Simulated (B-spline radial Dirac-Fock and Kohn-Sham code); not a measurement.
The computed values come from a radial B-spline solver: Dirac-Fock densities.

Question: This computed X-ray form factor belongs to an atom or ion in its tabulated ground configuration. Which?

```
sin θ/λ (Å⁻¹)      f₀
          0.1  20.981
         0.25  20.879
         0.35  20.764
          0.4  20.692
          0.8  19.809
          1.6  16.797
          2.5  12.775
          3.5   9.182
            4   7.937
```

Answer: Np⁷²⁺, with 21 electrons in [Ar] 3d3. f₀ tends to the number of electrons as s goes to zero, which the first rows give only roughly, and the rate of fall reflects the nuclear charge, 93.

Question: This computed X-ray form factor belongs to an atom or ion in its tabulated ground configuration. Which?

| sin θ/λ (Å⁻¹) | f₀ |
| --- | --- |
| 0.45 | 1.999 |
| 0.6 | 1.999 |
| 1 | 1.997 |
| 1.1 | 1.996 |
| 1.2 | 1.995 |
| 1.4 | 1.993 |
| 3.5 | 1.958 |
| 4 | 1.946 |
| 5 | 1.916 |

Answer: Am⁹³⁺, with 2 electrons in 1s2. f₀ tends to the number of electrons as s goes to zero, which the first rows give only roughly, and the rate of fall reflects the nuclear charge, 95.

Question: This computed X-ray form factor belongs to an atom or ion in its tabulated ground configuration. Which?

| sin θ/λ (Å⁻¹) | f₀ |
| --- | --- |
| 0.08 | 74.164 |
| 0.12 | 73.148 |
| 0.18 | 70.974 |
| 0.22 | 69.162 |
| 0.34 | 62.619 |
| 0.42 | 57.894 |
| 0.98 | 33.975 |
| 3.51 | 9.681 |
| 5.37 | 5.398 |

Answer: Ra¹³⁺, with 75 electrons in [Xe] 4f14 5d7. f₀ tends to the number of electrons as s goes to zero, which the first rows give only roughly, and the rate of fall reflects the nuclear charge, 88.

Question: This computed X-ray form factor belongs to an atom or ion in its tabulated ground configuration. Which?

| sin θ/λ (Å⁻¹) | f₀ |
| --- | --- |
| 0.15 | 12.855 |
| 0.35 | 12.253 |
| 0.45 | 11.814 |
| 0.6 | 11.048 |
| 0.9 | 9.405 |
| 1.4 | 7.157 |
| 1.8 | 5.889 |
| 2 | 5.352 |
| 5 | 1.421 |

Answer: Rb²⁴⁺, with 13 electrons in [Ne] 3s2 3p1. f₀ tends to the number of electrons as s goes to zero, which the first rows give only roughly, and the rate of fall reflects the nuclear charge, 37.
